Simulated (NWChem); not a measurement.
```
                      SMILES         formula  geometry optimised at
-  -------------------------  --------------  ---------------------
A              [Pb]([I])[SH]  PbHSI, singlet          PBE0/def2-SVP
B  [NH]=[Mo](=[S])([Cl])[Cl]        MoNHSCl2          PBE0/def2-SVP
C  [NH]=[W](=[NH])([OH])[Cl]        WN2H3OCl          PBE0/def2-SVP
D            [F][Al]([I])[I]           AlI2F    PBE-D3(BJ)/def2-SVP
```

**Question.** Rank by dipole moment, lowest first, as NWChem gives it at PBE/def2-SVP; def2 core potentials past Kr. Flexible species stand in one conformer each, which need not be the lowest.

**Answer.** D (0.91 D), B (1.94 D), C (3.46 D), A (4.10 D)
